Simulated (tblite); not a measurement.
Level: GFN2-xTB in tblite, geometry and Hessian alike; calculated harmonic values, unscaled, isolated species. This tight-binding method is rough: wavenumbers can miss measured ones by several per cent, in bad cases by 10 to 20. Modes of hydrogen on boron, silicon and sulfur can be 10 to 20 % off. One conformer each. Open shells enter through the occupations alone, without spin polarisation, and single modes of such species can be off by tens of per cent. Thermal functions are those of the rigid rotor and harmonic oscillator, without mixing of conformers.

**Question.** Order these by their zero-point energy, highest first (kJ/mol).
A. `C1CC1/[C]=[C+]/C=N/[H]` [radical]
B. `BN(B)C(C)(C)C`
C. `O([SiH3])[C@@H]1C[C@H]1F`
D. `CCN[C](C)S` [radical]
E. `F[C@@H]1CCO[SiH2]1`

**Answer.** B (445.9), D (347.0), A (281.1), E (250.7), C (237.7).

| SMILES | atoms | mass (u) | symmetry number | modes under 300 cm⁻¹ | ZPE (kJ/mol) | S translation (J/(mol K)) | S rotation | S vibration | S spin | S | Cp |
| --- | --- | --- | --- | --- | --- | --- | --- | --- | --- | --- | --- |
| BN(B)C(C)(C)C | 20 | 97.12 | 1 | 6 | 445.9 | 176.7 | 121.2 | 187.0 | 0.0 | 484.9 | 237.3 |
| CCN[C](C)S | 16 | 104.05 | 1 | 6 | 347.0 | 177.5 | 122.5 | 161.9 | 5.8 | 467.8 | 192.6 |
| [H]/N=C/[C+]=[C]/C1CC1 | 14 | 93.06 | 1 | 5 | 281.1 | 176.1 | 122.2 | 142.6 | 5.8 | 446.7 | 180.0 |
| F[C@@H]1CCO[SiH2]1 | 13 | 106.03 | 1 | 3 | 250.7 | 177.8 | 119.2 | 108.1 | 0.0 | 405.1 | 166.7 |
| F[C@@H]1C[C@H]1O[SiH3] | 13 | 106.03 | 1 | 4 | 237.7 | 177.8 | 122.1 | 138.5 | 0.0 | 438.3 | 174.7 |

Entropies and Cp are for 500 K and 1 bar.

Run times: 5 timed runs behind this (GFN2-xTB harmonic vibrations; inputs of 13 to 20 atoms) needed 0.25 to 0.61 s of wall time each (median 0.31 s), on one thread of Arm Neoverse V1 or Arm Neoverse V2. The hosts were shared with other jobs, which can slow a run.
